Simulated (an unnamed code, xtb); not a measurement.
One start relaxed at several levels (xtb for GFN2-xTB, else the unnamed code in def2-TZVP; the unnamed code runs restricted): B2F4, start arrangement: two intended bridges, planar ring.

```xyz
6

B     -0.3268    -0.6927    -0.7291
B      0.3268     0.6927     0.7291
F     -0.7625    -1.6163    -1.7013
F      0.7625     1.6163     1.7013
F     -0.0578     0.8061    -0.7399
F      0.0578    -0.8061     0.7399
```
Charge 0, spin multiplicity 1.

The start has about D2h symmetry, which a relaxation tends to keep; saddle points are then followed down their imaginary modes, and whether a run stops on one can hang on numerical noise. Bonds are judged by distance (1.2 times the sum of covalent radii, 1.32 for bridging hydrogen, 1.5 where pieces are held stiffly; atoms across a flat four-ring of two O, N, S or halogen bridges, and doubly bridged s-block atoms, are not joined).

| level | first stationary point | lowering from it (kcal/mol) | final structure | point group | B–B bonds (Å) | B–F bonds (Å) | lowest mode (cm⁻¹) | rough cost (core-s, shared machine) |
|---|---|---|---|---|---|---|---|---|
| GFN2-xTB | first-order saddle, 116i cm⁻¹ | 45.9 | complex of BF3 + BF (closest contact B···F 2.3 Å) | C3v | - | 1.245 to 1.304 | 17 | - |
| PBE-D3(BJ) | saddle of order 3, 832i, 382i, 212i cm⁻¹ | 119.8 | planar, 5 bonds (2 B with 3 neighbours, 4 F with 1 neighbour) FB(F)B(F)F | D2h | 1.730 | 1.329 | 1i | 200 |

GFN2-xTB: Another start of this set ends 57.4 kcal/mol lower at this level (FB(F)B(F)F; D2d).
GFN2-xTB: At the first point: The run left the plane of its flat start without a push: numerical noise or an electronic solution of lower symmetry broke it.
GFN2-xTB: At the end point: Distances between the pieces and their soft modes are only loosely converged.
